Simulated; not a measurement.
## Ligand exchange: GaH2Br + C3H7N → GaH2(NH2) + C3H5Br

Species: GaH2Br `[GaH2][Br]`, singlet; C3H7N (allylamine) `C=CCN`, singlet; GaH2(NH2), singlet; C3H5Br (allyl bromide) `C=CCBr`, singlet. The partners trade Br for NH2: Ga–Br and C–NH2 bonds give way to Ga–NH2 and C–Br.

Shapes, held fixed at every level: PBE0-D4/def2-TZVP. Flexible molecules stand in one conformer, not always the lowest. Programs: an electronic-structure code. The zero-point and thermal change to 298 K, harmonic and unscaled (PBE0-D4/def2-TZVP), is -4.7 kJ/mol.

Problem. Estimate ΔH(298 K) of this reaction.

Solution. The highest level, CCSD(T)/def2-TZVPP, gives ΔH(298 K) = +48.0 kJ/mol; the levels span +48.0 to +67.8. The column of differences is taken from that level and isn't an error. No measured value is set beside it here. Relativity is left out for Br, Ga. Outer-core shells of Br, Ga are correlated, in sets that cover them unevenly. Core time is wall time times threads, on shared x86 and Arm servers, and rough.

```
                level                   kind  ΔH(298 K) (kJ/mol)  less CCSD(T)/def2-TZVPP core time (sum over the molecules)
 r2SCAN-D4/def2-TZVPP               meta-GGA               +49.8                     +1.8                               22 s
   PBE0-D4/def2-TZVPP          global hybrid               +56.3                     +8.3                               14 s
r2SCAN0-D4/def2-TZVPP          global hybrid               +57.2                     +9.2                               23 s
     CCSD(T)/def2-SVP  coupled cluster or CI               +64.1                    +16.1                               22 s
        CCSD/def2-SVP  coupled cluster or CI               +67.8                    +19.8                                  –
      CCSD/def2-TZVPP  coupled cluster or CI               +52.3                     +4.3                                  –
   CCSD(T)/def2-TZVPP  coupled cluster or CI               +48.0                      0.0                            5.6 min
```

Wall-clock times with 4 to 11 atoms in the input: PBE0-D4/def2-TZVPP single point (4 runs), 0.45 to 1.9 s each; r2SCAN-D4/def2-TZVPP single point (4 runs), 0.7 to 3.1 s each; CCSD(T)/def2-SVP single point (4 runs), 0.5 to 2.9 s each; r2SCAN0-D4/def2-TZVPP single point (4 runs), 0.7 to 3.2 s each; CCSD(T)/def2-TZVPP single point (4 runs), 2.7 to 61 s each; PBE0-D4/def2-TZVP vibrational analysis (4 runs), 11 to 86 s each. They ran on 2 to 4 threads of AMD EPYC 9R45 or Intel Xeon Platinum 8488C (where recorded). Each time covers all that its run computed. Some hosts were shared with other jobs. The program was a development build.
